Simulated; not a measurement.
Reaction (cleavage of the Si–Si bond): `O[SiH](F)[Si](O)(O)O` + `C=N` → `C=N[SiH](O)F` + `O[SiH](O)O`

Computed with an electronic-structure code on PBE0-D4/def2-TZVP structures; ΔE is electronic, products minus reactants. CCSD(T)/CBS adds triple-zeta CCSD(T) − MP2 to the extrapolated MP2 energy (def2 sets, frozen cores). This one scheme is used for every species. Each species was taken in one conformer, which may not be the lowest.

| species | CCSD(T)/CBS(def2) energy (Eh) |
| --- | --- |
| `O[SiH](F)[Si](O)(O)O` | -981.94318 |
| `C=N` | -94.52360 |
| `C=N[SiH](O)F` | -559.32434 |
| `O[SiH](O)O` | -517.17167 |

(1) Work out ΔE.

Largest T1 diagnostic among the species: 0.013.

## Answers

(1) ΔE = (-559.32434) + (-517.17167) − (-981.94318) − (-94.52360) = -0.02923 Eh = -18.3 kcal/mol.

In def2-TZVPP, CCSD(T) changes the Hartree–Fock value by +5.0 kcal/mol (the triples alone add +0.6 kcal/mol) and MP2 changes it by +2.9 kcal/mol. From PBE to PBE0 (25 % exact exchange), in def2-TZVPP and without D4, ΔE moves by −2.1 kcal/mol.

Wall times of runs on species here: PBE0-D4/def2-TZVP vibrational analysis (3 runs), 11 s to 5.1 min each. They ran on 2 threads of Intel Xeon Platinum 8259CL (where recorded). Some shared hosts; development build.
